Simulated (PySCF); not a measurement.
C2H10BN, charge -1, doublet, at the geometry of the source list (a state made from the parent by changing its charge; the spin is typed, not shown lowest), with bond 13-7 at 1.8 times its length; PySCF with HF/3-21G.

Input for PySCF:
```python
from pyscf import gto, scf

mol = gto.M(
    atom='''
B     1.25460000    0.28220000    0.81690000
H     1.84900000   -0.72330000    1.06550000
H     1.76290000    0.91750000   -0.05490000
H     1.03460000    0.93010000    1.79660000
C    -0.10710000   -1.14110000   -0.83750000
N    -0.21740000   -0.18940000    0.25800000
C    -1.03850000    0.95350000   -0.11320000
H    -1.08970000   -1.47870000   -1.18160000
H     0.41760000   -0.66330000   -1.66360000
H     0.47850000   -1.99910000   -0.51580000
H    -0.63880000   -0.65320000    1.05850000
H    -2.04080000    0.64840000   -0.42920000
H    -0.16010000    1.90516000   -1.58488000
H    -1.11440000    1.63410000    0.73130000
''',
    basis='3-21g',
    charge=-1,
    spin=1,
    verbose=4,
)

mf = scf.UHF(mol)
mf.kernel()
mo_i, mo_e, stable_i, stable_e = mf.stability(internal=True, external=True, return_status=True, nroots=6, tol=1e-6)
print('internally stable:', stable_i, ' externally stable:', stable_e)
if not stable_i:
    umf = mf.copy()
    umf.scf_summary = {}
    umf.kernel(umf.make_rdm1(mo_i, mf.mo_occ))
```

### Question
Predict the main parts of the log of this PySCF run.

### Answer

```
PySCF version 2.14.0

[INPUT] verbose = 4
[INPUT] num. atoms = 14
[INPUT] num. electrons = 35
[INPUT] charge = -1
[INPUT] spin (= nelec alpha-beta = 2S) = 1
[INPUT] symmetry False subgroup None
[INPUT] Mole.unit = angstrom
[INPUT] Symbol           X                Y                Z      unit          X                Y                Z       unit  Magmom
[INPUT]  1 B      1.254600000000   0.282200000000   0.816900000000 AA    2.370850395879   0.533280712352   1.543717271157 Bohr   0.0
[INPUT]  2 H      1.849000000000  -0.723300000000   1.065500000000 AA    3.494103604321  -1.366838905898   2.013503185724 Bohr   0.0
[INPUT]  3 H      1.762900000000   0.917500000000  -0.054900000000 AA    3.331398184996   1.733823719288  -0.103745964239 Bohr   0.0
[INPUT]  4 H      1.034600000000   0.930100000000   1.796600000000 AA    1.955110648475   1.757634268458   3.395081955394 Bohr   0.0
[INPUT]  5 C     -0.107100000000  -1.141100000000  -0.837500000000 AA   -0.202389667941  -2.156366480741  -1.582645629323 Bohr   0.0
[INPUT]  6 N     -0.217400000000  -0.189400000000   0.258000000000 AA   -0.410826459480  -0.357914127993   0.487549340138 Bohr   0.0
[INPUT]  7 C     -1.038500000000   0.953500000000  -0.113200000000 AA   -1.962480580361   1.801853859773  -0.213916997301 Bohr   0.0
[INPUT]  8 H     -1.089700000000  -1.478700000000  -1.181600000000 AA   -2.059234557939  -2.794338020394  -2.232900388786 Bohr   0.0
[INPUT]  9 H      0.417600000000  -0.663300000000  -1.663600000000 AA    0.789149629618  -1.253455338424  -3.143748380826 Bohr   0.0
[INPUT] 10 H      0.478500000000  -1.999100000000  -0.515800000000 AA    0.904233950604  -3.777751495618  -0.974720735051 Bohr   0.0
[INPUT] 11 H     -0.638800000000  -0.653200000000   1.058500000000 AA   -1.207157048372  -1.234369104566   2.000275102852 Bohr   0.0
[INPUT] 12 H     -2.040800000000   0.648400000000  -0.429200000000 AA   -3.856553075012   1.225298419168  -0.811070452663 Bohr   0.0
[INPUT] 13 H     -0.160100000000   1.905160000000  -1.584880000000 AA   -0.302545152543   3.600230623476  -2.994989140301 Bohr   0.0
[INPUT] 14 H     -1.114400000000   1.634100000000   0.731300000000 AA   -2.105910793215   3.088001460152   1.381956714894 Bohr   0.0

nuclear repulsion = 134.412974809355
number of shells = 40
number of NR pGTOs = 90
number of NR cGTOs = 56
basis = 3-21g
ecp = {}

******** <class 'pyscf.scf.uhf.UHF'> ********
method = UHF
initial guess = minao
damping factor = 0
level_shift factor = 0
DIIS = <class 'pyscf.scf.diis.CDIIS'>
diis_start_cycle = 1
diis_space = 8
diis_damp = 0
SCF conv_tol = 1e-09
SCF conv_tol_grad = None
SCF max_cycles = 50
direct_scf = True
direct_scf_tol = 1e-13
number electrons alpha = 18  beta = 17
Set gradient conv threshold to 3.16228e-05
init E= -159.911260994659

cycle= 1 E= -159.51916231496  delta_E= 0.392  |g|= 0.324  |ddm|= 2.32
cycle= 2 E= -159.59450820518  delta_E= -0.0753  |g|= 0.125  |ddm|= 0.558
cycle= 3 E= -159.602654148498  delta_E= -0.00815  |g|= 0.0428  |ddm|= 0.148
cycle= 4 E= -159.604529165  delta_E= -0.00188  |g|= 0.0162  |ddm|= 0.086
cycle= 5 E= -159.605111783187  delta_E= -0.000583  |g|= 0.00925  |ddm|= 0.0543
cycle= 6 E= -159.605409786602  delta_E= -0.000298  |g|= 0.00527  |ddm|= 0.0432
cycle= 7 E= -159.605526069848  delta_E= -0.000116  |g|= 0.0024  |ddm|= 0.0312
cycle= 8 E= -159.605550826723  delta_E= -2.48e-05  |g|= 0.00102  |ddm|= 0.0154
cycle= 9 E= -159.605554132418  delta_E= -3.31e-06  |g|= 0.000463  |ddm|= 0.00539
cycle= 10 E= -159.605554752865  delta_E= -6.2e-07  |g|= 0.000185  |ddm|= 0.00214
cycle= 11 E= -159.605554847795  delta_E= -9.49e-08  |g|= 6.04e-05  |ddm|= 0.001
cycle= 12 E= -159.605554855513  delta_E= -7.72e-09  |g|= 2.59e-05  |ddm|= 0.000326
cycle= 13 E= -159.605554857107  delta_E= -1.59e-09  |g|= 1.2e-05  |ddm|= 0.000143
cycle= 14 E= -159.605554857471  delta_E= -3.64e-10  |g|= 4.73e-06  |ddm|= 8.29e-05
Extra cycle  E= -159.605554857503  delta_E= -3.21e-11  |g|= 3.11e-06  |ddm|= 9.89e-06
converged SCF energy = -159.605554857503  <S^2> = 0.76194948  2S+1 = 2.011914
uhf_internal: lowest eigs of H = [0.26130398 0.36365734 0.44280622 0.47688953 0.48740047 0.51721036]
<class 'pyscf.scf.uhf.UHF'> wavefunction is stable in the internal stability analysis
uhf_real2complex: lowest eigs of H = [0.19955478 0.20246978 0.24752554 0.24924989 0.26347937 0.28859405]
<class 'pyscf.scf.uhf.UHF'> wavefunction is stable in the real -> complex stability analysis
uhf_external: lowest eigs of H = [-2.89513778e-09  1.75817678e-01  1.91246907e-01  2.21425397e-01
  2.33474872e-01  2.37988479e-01]
<class 'pyscf.scf.uhf.UHF'> wavefunction is stable in the UHF/UKS -> GHF/GKS stability analysis
internally stable: True  externally stable: True
```
